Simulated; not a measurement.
Values are calculated unless marked as measured or tabulated.
Species: Np XI. Configuration: [Hg] 5f1 6p2. Code: a radial shooting solver on a logarithmic mesh with Libxc functionals. Model: Dirac Kohn-Sham, LDA (Slater exchange, Perdew-Wang correlation), spin-unpolarised, spherical densities, point nucleus; open shells are shared between the two j in proportion to 2j + 1.

Unscreened Slater integrals over Kohn-Sham orbitals (cm^-1). Large and small components are both included.

integral,value
"F0(5f7/2,5f7/2)",180300
"F2(5f7/2,5f7/2)",93590
"F4(5f7/2,5f7/2)",62495
"F6(5f7/2,5f7/2)",46391
"F0(5f7/2,5f5/2)",181440
"F2(5f7/2,5f5/2)",94116
"F4(5f7/2,5f5/2)",62831
"G2(5f7/2,5f5/2)",93997
"G4(5f7/2,5f5/2)",62763
"G6(5f7/2,5f5/2)",46587
"F0(5f7/2,6p3/2)",145160
"F2(5f7/2,6p3/2)",65820
"G2(5f7/2,6p3/2)",36982
"G4(5f7/2,6p3/2)",29287
"F0(5f7/2,6p1/2)",154780
"G4(5f7/2,6p1/2)",37975
"F0(5f5/2,5f5/2)",182610
"F2(5f5/2,5f5/2)",94689
"F4(5f5/2,5f5/2)",63207
"F0(5f5/2,6p3/2)",145650
"F2(5f5/2,6p3/2)",65404
"G2(5f5/2,6p3/2)",35897
"G4(5f5/2,6p3/2)",28574
"F0(5f5/2,6p1/2)",155390
"G2(5f5/2,6p1/2)",48830
"F0(6p3/2,6p3/2)",128870
"F2(6p3/2,6p3/2)",71177
"F0(6p3/2,6p1/2)",134310
"G2(6p3/2,6p1/2)",70135
"F0(6p1/2,6p1/2)",141030

The calculation behind this took 0.28 s on one thread (processor not recorded).
